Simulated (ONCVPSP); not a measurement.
# Cutoff test, Rb, ONCV

rubidium, optimised norm-conserving Vanderbilt (ONCV), made with ONCVPSP 4.0.1 (PBE, scalar-relativistic). Core [Ar] 3d10, reference 4s2 4p6 5p1. Waves: 4s: rc 1.55 bohr, ncon 3, nbas 7, qcut 5.2 1/bohr, 2 projectors, debl 0.4 Ha; 4p+5p: rc 3.25 bohr, ncon 3, nbas 8, qcut 4.1 1/bohr, 2 projectors; d scattering state at 0.29 Ha: rc 3.25 bohr, ncon 3, nbas 8, qcut 2.7 1/bohr, 2 projectors, debl 3.1 Ha. Local part: polynomial inside 1.35 bohr (lpopt 5, dvloc0 0 Ha). Core correction: none.

In the s channel the program set the typed energies aside and used -1.225, 0.250 Ha.

Q: For each optimised wave give the share of its norm inside rc, the residual kinetic energy above qcut (Ha) and the cutoffs (Ha) for errors of 10, 1, 0.1 and 0.01 mHa per electron.

A:

| wave | norm inside rc | residual KE | 10 mHa | 1 mHa | 0.1 mHa | 0.01 mHa |
| --- | --- | --- | --- | --- | --- | --- |
| 4s | 0.623 | 6.9e-04 | 9.6 | 13.0 | 52.3 | 98.8 |
| s projector 2 | 0.107 | 5.0e-04 | 8.9 | 12.5 | 22.3 | 56.5 |
| 4p | 0.972 | 3.5e-07 | 4.2 | 5.5 | 6.5 | 7.3 |
| 5p | 0.034 | 8.1e-07 | 2.3 | 4.2 | 5.9 | 7.1 |
| d projector 1 | 0.288 | 5.0e-03 | 3.3 | 10.5 | 26.4 | 49.8 |
| d projector 2 | 0.187 | 1.8e-01 | 31.6 | 56.4 | not reached | not reached |

The occupied waves need 13 Ha and 52 Ha for 1 and 0.1 mHa. The cutoffs count occupied waves only; projector 2 of the d channel, the hardest unoccupied one, needs 56 Ha at the loose tolerance. Note: ghosts flagged at negative energy: d at -169.7 eV; GHOST(+) flagged for d at 5.3 eV, s at 147.4 eV. A true bound ghost makes a file unfit for plane-wave use. 1 of 4 tests not solved or not reliable.

The ONCVPSP run behind this took 3.8 s of wall time on one thread (processor not recorded).
